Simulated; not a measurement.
Reaction (ligand exchange at a Ge–C bond): `CC#[C][GeH2][OH]` + NH₃ → `[NH2][GeH2][OH]` + `C#CC`

Computed with an electronic-structure code on PBE0-D4/def2-TZVP structures; ΔE is electronic, products minus reactants. CBS: MP2 limit from def2 TZ/QZ plus the TZ coupled-cluster correction, frozen cores. This one scheme is used for every species. Functionals use def2-TZVPP. For Ge outer-core shells are correlated without core-valence functions, which leaves a few kJ/mol of doubt a bond. Scalar relativity is left out up to krypton. One conformer a species, not always the lowest.

`CC#[C][GeH2][OH]`:

```xyz
11

C     0.180   -2.422    0.616
C    -0.052   -1.052    0.206
C    -0.249    0.091   -0.132
Ge   -0.536    1.884   -0.670
O     0.671    2.934    0.109
H    -0.522   -3.097    0.120
H     1.193   -2.740    0.359
H     0.052   -2.532    1.695
H    -1.886    2.407   -0.175
H    -0.404    1.972   -2.201
H     1.553    2.556    0.072
```

NH₃:

Z-matrix (Å, degrees):
```
N
H 1 1.013
H 1 1.013 2 107.1
H 1 1.013 2 107.1 3 -114.5
```

`[NH2][GeH2][OH]`:

Cartesian coordinates in Å:
```
N -0.132 1.217 0.679
Ge 0.141 -0.474 0.066
O 0.446 -0.281 -1.677
H -1.032 1.632 0.491
H 0.137 1.387 1.635
H -1.065 -1.437 0.198
H 1.384 -1.016 0.792
H 0.121 -1.027 -2.185
```

`C#CC`:

Cartesian coordinates in Å:
```
C -0.136 1.637 0.440
C -0.040 0.482 0.129
C 0.076 -0.914 -0.246
H -0.221 2.661 0.715
H -0.254 -1.069 -1.276
H 1.111 -1.253 -0.167
H -0.537 -1.544 0.404
```

Is it downhill or uphill in electronic energy at CCSD(T)/CBS, and by how much? (Estimate.)

Computed: Uphill: ΔE = +0.16 eV.

What do these levels give: r2SCAN-D4, PBE0, MP2/def2-TZVPP, HF/def2-QZVPP, MP2/def2-QZVPP, HF/CBS(def2)? (Best estimate.)

The program gave: r2SCAN-D4 0.17, PBE0 0.17, MP2/def2-TZVPP 0.22, HF/def2-QZVPP 0.11, MP2/def2-QZVPP 0.19, HF/CBS(def2) 0.11 eV.

Largest T1 diagnostic among the species: 0.012.

In def2-TZVPP, CCSD(T) changes the Hartree–Fock value by +0.08 eV (the triples alone add +0.02 eV) and MP2 changes it by +0.10 eV.

Wall-clock times of runs on species here (4 to 11 atoms): PBE0-D4/def2-TZVPP single point (4 runs), 0.46 to 2.7 s each on 2 to 4 threads; r2SCAN-D4/def2-TZVPP single point (4 runs), 1.4 to 4.5 s each on 2 to 4 threads; CCSD(T)/def2-QZVPP single point, 10 s on 2 threads; MP2/def2-QZVPP single point (2 runs), 17 to 23 s each on 2 to 4 threads; PBE0-D4/def2-TZVP vibrational analysis (3 runs), 7.5 to 89 s each on 2 to 4 threads; CCSD(T)/def2-TZVPP single point (4 runs), 1.6 s to 3.5 min each on 2 to 4 threads. They ran on various AMD EPYC and Arm Neoverse processors. The hosts were shared with other jobs. The program was a development build.
